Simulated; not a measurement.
A set of 12 reactions (ligand exchange), with CCSD(T)/CBS values in kJ/mol:

```tsv
reaction	ΔE
`C=[C]([GeH3])Br` + `CNC` → `C[N](C)[GeH3]` + `C=CBr`	-5.2
`C[CH2][AlH][AlH2]` + `OCS` → `[AlH2][O]CS` + `C[CH2][AlH2]`	-163.0
`O[Si](O)(O)S` + `CCO` → `CCO[Si](O)(O)O` + H₂S	-58.6
`O[SiH2][NH][GeH2][OH]` + `O[SiH](O)O` → `O[SiH2]O[SiH](O)O` + `[NH2][GeH2][OH]`	-43.7
`C=N[BH][AlH][NH2]` + `O[SiH2][SiH3]` → `[NH2][AlH][O][SiH2][SiH3]` + `BN=C`	-179.4
`[CH3][Zn][S][Si](Cl)(Cl)Cl` + `C[Si](C)(C)O` → `[CH3][Zn][O][Si](C)(C)C` + `S[Si](Cl)(Cl)Cl`	57.5
`N[SiH](O)S[SiH3]` + `[OH][In]([OH])[OH]` → `[OH][In]([OH])[O][SiH3]` + `N[SiH](O)S`	-37.0
`[F][Sn]([SiH3])([Cl])[Cl]` + `C[SiH](N)S` → `C[SiH](S)N[SiH3]` + `[F][SnH]([Cl])[Cl]`	-10.9
`O[SiH](S)Cl` + CH₃NH₂ → `CN[SiH](S)Cl` + H₂O	30.5
`C=[CH][Al]([CH3])[SiH3]` + `OC[TeH]` → `[SiH3]OC[TeH]` + `C=[CH][AlH][CH3]`	-76.3
`F[CH2][AlH][GeH3]` + `CC(=O)O` → `CC(=O)[O][GeH3]` + `F[CH2][AlH2]`	0.6
`C[Si](C)(O)Cl` + H₂S → `C[Si](C)(S)Cl` + H₂O	40.7
```

Computed with an electronic-structure code on PBE0-D4/def2-TZVP structures; ΔE is electronic, products minus reactants. CCSD(T)/CBS is the MP2 limit (def2-TZVPP, def2-QZVPP) plus CCSD(T) − MP2 in def2-TZVPP, frozen cores. This one scheme is used for every species. Functionals use def2-TZVPP. B3LYP here is the variant with VWN-RPA as its local correlation; programs differ in this. Elements past krypton have def2 core potentials. For Br, Ge, In, Sn, Te outer-core shells are correlated without core-valence functions, which leaves a few kJ/mol of doubt a bond. Scalar relativity is left out up to krypton. Each species was taken in one conformer, which may not be the lowest. Close contacts that the SMILES don't draw, and that count in the energies: S···Al 2.54 Å in `[AlH2][O]CS`; Cl···Zn 2.90 Å in `[CH3][Zn][S][Si](Cl)(Cl)Cl`.

Task: Give the mean, mean absolute and largest difference (level minus CCSD(T)/CBS, kJ/mol) for: r2SCAN-D4, PBE0-D4, B3LYP-D4, ωB97M-V, B2PLYP, r2SCAN, PBE0, B3LYP, MP2/def2-TZVPP, SCS-MP2/def2-TZVPP, CCSD/def2-TZVPP, CCSD(T)/def2-TZVPP, MP2/def2-QZVPP, SCS-MP2/def2-QZVPP. (An estimate is asked.)

Result: Computed: 
| level | mean | mean absolute | largest |
| --- | --- | --- | --- |
| r2SCAN-D4 | 2.6 | 4.6 | -11.2 |
| PBE0-D4 | 7.7 | 8.6 | 18.7 |
| B3LYP-D4 | -0.5 | 2.6 | -5.7 |
| ωB97M-V | -0.8 | 3.5 | -11.8 |
| B2PLYP | -1.0 | 4.1 | 9.1 |
| r2SCAN | 3.2 | 5.0 | -10.7 |
| PBE0 | 9.2 | 9.5 | 20.8 |
| B3LYP | 2.2 | 5.3 | 12.3 |
| MP2/def2-TZVPP | -3.8 | 4.4 | -13.1 |
| SCS-MP2/def2-TZVPP | -5.4 | 7.1 | -13.8 |
| CCSD/def2-TZVPP | -1.8 | 4.7 | 8.9 |
| CCSD(T)/def2-TZVPP | -1.0 | 3.0 | -6.6 |
| MP2/def2-QZVPP | -3.6 | 4.4 | -13.8 |
| SCS-MP2/def2-QZVPP | -5.3 | 6.2 | -13.0 |

The largest T1 diagnostic in the set is 0.017, for `[OH][In]([OH])[OH]` (customary mark 0.02).

CCSD(T)/CBS is a level of theory with its own doubt, and the functionals carry their triple-zeta basis error, so these figures describe this set and don't rank the functionals.

Wall-clock times of runs on species here (3 to 19 atoms): PBE0-D4/def2-TZVPP single point (46 runs), 0.2 to 16 s each on 2 to 4 threads, plus one NVIDIA H100 GPU for 6 of the runs; B3LYP-D4/def2-TZVPP single point (46 runs), 0.25 to 15 s each on 2 to 4 threads, plus one NVIDIA H100 GPU for 6 of the runs; CCSD(T)/def2-QZVPP single point (3 runs), 1.4 to 14 s each on 2 threads, plus one NVIDIA H100 GPU for one of the runs; wB97M-V/def2-TZVPP single point (46 runs), 0.55 to 30 s each on 2 to 4 threads, plus one NVIDIA H100 GPU for 6 of the runs; PBE0-D4/def2-TZVP relaxation (46 runs), 0.6 s to 4.3 min each on 2 to 4 threads, plus one NVIDIA H100 GPU for 7 of the runs; PBE0-D4/def2-TZVP vibrational analysis (34 runs), 0.8 s to 4.6 min each on 2 to 4 threads, plus one NVIDIA H100 GPU for 2 of the runs. They ran on various AMD EPYC, Arm Neoverse and Intel Xeon processors (where recorded). Some hosts and some GPUs were shared, and the program was a development build.
